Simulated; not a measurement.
Polarisabilities and homonuclear dispersion coefficients (atomic units). Calculated with a radial shooting solver on a logarithmic mesh with Libxc functionals: scalar-relativistic Kohn-Sham, LB94 model potential, spin-polarised, spherical densities, finite nucleus; open shells are filled with parallel spins first (spin-orbit coupling, left out, can overturn this in heavy ions); Fermi nuclear charge, rms radius of each element as measured or else 0.836 A^(1/3) + 0.57 fm. Response by self-consistent Sternheimer equations with the Hartree and adiabatic LDA kernel, the relativistic mass of each level held fixed and spin-orbit coupling left out. For heavy and open-shell atoms this level of theory can miss by tens of per cent. "Uncoupled" leaves out the induced potential. Quadrupole and octupole values are given only where no p, d or f shell is open.

| species | configuration | alpha1 (bohr^3) | alpha1, uncoupled | alpha2 (bohr^5) | alpha3 (bohr^7) | C6 | C8 | recommended alpha1 |
|---|---|---|---|---|---|---|---|---|
| Th+ | [Rn] 6d1 7s2 | 72.87 | 126.4 | - | - | 985.7 | - | - |
| Zn | [Ar] 3d10 4s2 | 28.20 | 49.66 | 189.3 | 2353 | 179.8 | 6855 | 38.67 +/- 0.3 |
| Bh | [Rn] 5f14 6d5 7s2 | 44.03 | 91.23 | - | - | 540.3 | - | 38 +/- 4 |
| Sn | [Kr] 4d10 5s2 5p2 | 49.97 | 74.12 | - | - | 508.9 | - | 53 +/- 6 |
| Eu | [Xe] 4f7 6s2 | 131.7 | 235.5 | - | - | 1849 | - | 184 +/- 20 |
| V | [Ar] 3d3 4s2 | 69.60 | 126.5 | - | - | 664.8 | - | 87 +/- 10 |

Recommended values: Schwerdtfeger and Nagle, table of static dipole polarisabilities (2023 update), measured or computed.

Cost: 6 timed runs behind this took 0.67 to 2.2 s of wall time each (median 1.4 s), on one thread (processor not recorded).
